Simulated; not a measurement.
AlH2(CF3) (CH2AlF3). Total charge 0; singlet. Geometry PBE-D4/def2-SVP; atoms count from 1.

```xyz
7

Al    1.127    0.312   -0.042
H     1.694    1.165    1.178
H     2.006   -0.236   -1.253
C    -0.838   -0.188    0.001
F    -1.640    0.738    0.600
F    -0.963   -1.346    0.737
F    -1.385   -0.446   -1.220
```

(1) Estimate the Mulliken populations from the PBE0/def2-TZVP orbitals of the program.

(2) And the Mayer bond orders between heavy atoms (over 0.3)?

Results:

(1) 
```csv
atom,charge (e)
Al1,0.40
H2,-0.07
H3,-0.07
C4,0.28
F5,-0.17
F6,-0.18
F7,-0.17
```
Mulliken values depend strongly on the basis.

(2) Al1–C4 0.87 (2.03 Å); C4–F5 1.08 (1.36 Å); C4–F6 1.05 (1.38 Å); C4–F7 1.08 (1.36 Å).
